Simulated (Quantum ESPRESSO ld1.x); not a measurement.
The run below uses ld1.x (Quantum ESPRESSO 7.5).

```
 &input
    atom='Am',
    iswitch=1,
    rel=1,
    lsd=1,
    dft='SLA-VWN',
    config='[Xe] 4f14 5d8',
    verbosity='high',
    prefix='ld1',
    max_out_wfc=37,
    file_charge='ld1.rho',
 /
```

Command: `OMP_NUM_THREADS=1 ld1.x < ld1.in > ld1.out`

Standard output:

```
     Program LD1 v.7.5 starts

     --------------------------- All-electron run ----------------------------

     scalar relativistic calculation

     atomic number is 95.00
     dft =SLA-VWN   lsd =1 sic =0 latt =0  beta=0.20 tr2=1.0E-14
     Exchange-correlation= SLA-VWN
                           (   1   2   0   0   0   0   0)
     mesh =2145 r(mesh) =  99.29777 a.u. xmin = -8.00 dx = 0.00800
     1 Ry =  13.60569312 eV, c = 137.03599908

     n l     nl                  e(Ry)          e(Ha)          e(eV)
     1 0     1S 1( 1.00)   -9258.762822345   -4629.381411172-125971.8856594
     2 0     2S 1( 1.00)   -1776.627086343    -888.313543172 -24172.2429308
     2 1     2P 1( 3.00)   -1463.073276281    -731.536638141 -19906.1260135
     3 0     3S 1( 1.00)    -474.989514562    -237.494757281  -6462.5615718
     3 1     3P 1( 3.00)    -388.693833267    -194.346916633  -5288.4490142
     4 0     4S 1( 1.00)    -144.483493467     -72.241746733  -1965.7980734
     4 1     4P 1( 3.00)    -116.278472543     -58.139236271  -1582.0492142
     3 2     3D 1( 5.00)    -317.850861705    -158.925430852  -4324.5812832
     5 0     5S 1( 1.00)     -53.786854349     -26.893427175   -731.8074343
     5 1     5P 1( 3.00)     -44.504178442     -22.252089221   -605.5101946
     4 2     4D 1( 5.00)     -89.333787090     -44.666893545  -1215.4480927
     4 3     4F 1( 7.00)     -61.284965969     -30.642482985   -833.8244400
     5 2     5D 1( 5.00)     -34.926087904     -17.463043952   -475.1936340
     1 0     1S 2( 1.00)   -9258.761165939   -4629.380582970-125971.8631229
     2 0     2S 2( 1.00)   -1776.588583000    -888.294291500 -24171.7190661
     2 1     2P 2( 3.00)   -1463.038960131    -731.519480066 -19905.6591185
     3 0     3S 2( 1.00)    -474.967634713    -237.483817356  -6462.2638813
     3 1     3P 2( 3.00)    -388.670912246    -194.335456123  -5288.1371578
     4 0     4S 2( 1.00)    -144.445173924     -72.222586962  -1965.2767095
     4 1     4P 2( 3.00)    -116.240061479     -58.120030739  -1581.5266051
     3 2     3D 2( 5.00)    -317.819578615    -158.909789307  -4324.1556551
     5 0     5S 2( 1.00)     -53.633597845     -26.816798922   -729.7222734
     5 1     5P 2( 3.00)     -44.334523378     -22.167261689   -603.2019198
     4 2     4D 2( 5.00)     -89.289475730     -44.644737865  -1214.8452059
     4 3     4F 2( 7.00)     -61.239034781     -30.619517390   -833.1995144
     5 2     5D 2( 3.00)     -34.752847872     -17.376423936   -472.8365833

     final scf error:  1.1E-15 reached in  28 iterations

     Etot =  -60519.940992 Ry,  -30259.970496 Ha, -823415.744964 eV
     Total magnetization:    2.00 Bohr mag.

     Ekin =   72348.967130 Ry,   36174.483565 Ha,  984357.844540 eV
     Encl = -152058.009605 Ry,  -76029.004802 Ha,-2068854.615574 eV
     Eh   =   20129.226784 Ry,   10064.613392 Ha,  273872.082424 eV
     Exc  =    -940.125302 Ry,    -470.062651 Ha,  -12791.056353 eV

     normalization and overlap integrals

     s(1S/1S) =  1.000000  <r> =   0.0130  <r2> =    0.0002  r(max) =   0.0076
     s(1S/2S) = -0.058807
     s(1S/3S) = -0.025641
     s(1S/4S) = -0.013117
     s(1S/5S) = -0.006856
     s(2S/2S) =  1.000000  <r> =   0.0545  <r2> =    0.0035  r(max) =   0.0459
     s(2S/3S) = -0.017004
     s(2S/4S) = -0.008264
     s(2S/5S) = -0.004266
     s(2P/2P) =  1.000000  <r> =   0.0513  <r2> =    0.0032  r(max) =   0.0397
     s(2P/3P) = -0.012668
     s(2P/4P) = -0.005881
     s(2P/5P) = -0.002967
     s(3S/3S) =  1.000000  <r> =   0.1408  <r2> =    0.0227  r(max) =   0.1298
     s(3S/4S) = -0.006164
     s(3S/5S) = -0.003051
     s(3P/3P) =  1.000000  <r> =   0.1459  <r2> =    0.0247  r(max) =   0.1340
     s(3P/4P) = -0.005024
     s(3P/5P) = -0.002429
     s(4S/4S) =  1.000000  <r> =   0.3035  <r2> =    0.1039  r(max) =   0.2888
     s(4S/5S) = -0.002254
     s(4P/4P) =  1.000000  <r> =   0.3282  <r2> =    0.1223  r(max) =   0.3104
     s(4P/5P) = -0.001838
     s(3D/3D) =  1.000000  <r> =   0.1329  <r2> =    0.0206  r(max) =   0.1097
     s(3D/4D) = -0.003698
     s(3D/5D) = -0.001668
     s(5S/5S) =  1.000000  <r> =   0.6124  <r2> =    0.4182  r(max) =   0.5887
     s(5P/5P) =  1.000000  <r> =   0.6801  <r2> =    0.5168  r(max) =   0.6532
     s(4D/4D) =  1.000000  <r> =   0.3394  <r2> =    0.1324  r(max) =   0.3129
     s(4D/5D) = -0.001414
     s(4F/4F) =  1.000000  <r> =   0.3311  <r2> =    0.1276  r(max) =   0.2688
     s(5D/5D) =  1.000000  <r> =   0.7576  <r2> =    0.6450  r(max) =   0.7190
     s(1S/1S) =  1.000000  <r> =   0.0130  <r2> =    0.0002  r(max) =   0.0076
     s(1S/2S) = -0.058808
     s(1S/3S) = -0.025641
     s(1S/4S) = -0.013116
     s(1S/5S) = -0.006867
     s(2S/2S) =  1.000000  <r> =   0.0545  <r2> =    0.0035  r(max) =   0.0459
     s(2S/3S) = -0.017004
     s(2S/4S) = -0.008263
     s(2S/5S) = -0.004273
     s(2P/2P) =  1.000000  <r> =   0.0513  <r2> =    0.0032  r(max) =   0.0397
     s(2P/3P) = -0.012668
     s(2P/4P) = -0.005881
     s(2P/5P) = -0.002970
     s(3S/3S) =  1.000000  <r> =   0.1408  <r2> =    0.0227  r(max) =   0.1298
     s(3S/4S) = -0.006164
     s(3S/5S) = -0.003056
     s(3P/3P) =  1.000000  <r> =   0.1459  <r2> =    0.0247  r(max) =   0.1340
     s(3P/4P) = -0.005024
     s(3P/5P) = -0.002432
     s(4S/4S) =  1.000000  <r> =   0.3035  <r2> =    0.1039  r(max) =   0.2888
     s(4S/5S) = -0.002257
     s(4P/4P) =  1.000000  <r> =   0.3282  <r2> =    0.1222  r(max) =   0.3104
     s(4P/5P) = -0.001840
     s(3D/3D) =  1.000000  <r> =   0.1329  <r2> =    0.0206  r(max) =   0.1097
     s(3D/4D) = -0.003698
     s(3D/5D) = -0.001668
     s(5S/5S) =  1.000000  <r> =   0.6119  <r2> =    0.4176  r(max) =   0.5887
     s(5P/5P) =  1.000000  <r> =   0.6798  <r2> =    0.5165  r(max) =   0.6532
     s(4D/4D) =  1.000000  <r> =   0.3393  <r2> =    0.1323  r(max) =   0.3129
     s(4D/5D) = -0.001414
     s(4F/4F) =  1.000000  <r> =   0.3309  <r2> =    0.1274  r(max) =   0.2688
     s(5D/5D) =  1.000000  <r> =   0.7578  <r2> =    0.6456  r(max) =   0.7190

     ------------------------ End of All-electron run ------------------------
```

Run on one thread of a shared host, so times are rough (Intel(R) Xeon(R) Processor @ 2.60GHz): 0.92 s of CPU time, 0.95 s wall, 28 iterations on 2145 mesh points.
